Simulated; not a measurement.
Q: Th3.75+, configuration [Xe] 4f14 5d10 5f(up 0.5, down 0.5) 6p6 6s(up 0.75, down 0.5) (fractional occupations, a model configuration). All-electron calculation, scalar-relativistic Kohn-Sham, LDA (Slater exchange, Perdew-Wang correlation), spin-polarised, spherical densities, point nucleus. Program: a radial shooting solver on a logarithmic mesh with Libxc functionals. Some entries of the table are withheld. Estimate them.

orbital  occ.  eigenvalue (hartree)  <1/r> (bohr^-1)
1s up       1             -4042.839            118.2
1s down     1             -4042.838            118.2
2s up       1             -750.6021            27.83
2s down     1             -750.6017            27.83
2p up       3             -628.2510            23.48
2p down     3             -628.2507            23.48
3s up       1             -188.9072            10.27
3s down     1             -188.9068            10.27
3p up       3             -154.7682            9.041
3p down     3             -154.7678            9.041
3d up       5             -124.1855            8.412
3d down     5             -124.1852            8.412
4s up       1             -48.26234            4.474
4s down     1             -48.26175            4.474
4p up       3             -37.10410            3.952
4p down     3             -37.10345            3.952
4d up       5             -25.55563            3.569
4d down     5             -25.55493            3.569
4f up       7             -13.18095            3.221
4f down     7             -13.18023            3.221
5s up       1             -11.47367            2.000
5s down     1             -11.47224            2.000
5p up       3              -8.06371            1.726
5p down     3              -8.06187            1.727
5d up       5              -4.40791            1.419
5d down     5              -4.40484            1.420
6s up    0.75              -2.77036              (1)
6s down   0.5              -2.76367              (2)
6p up       3              -1.91957           0.7073
6p down     3              -1.91397           0.7064
5f up     0.5              -1.20456              (3)
5f down   0.5              -1.19940              (4)

A: 
(1) 6s up <1/r> (bohr^-1): 0.8636
(2) 6s down <1/r> (bohr^-1): 0.8633
(3) 5f up <1/r> (bohr^-1): 0.8783
(4) 5f down <1/r> (bohr^-1): 0.8782

The run behind this took 0.27 s (wall time) on one thread (processor not recorded).
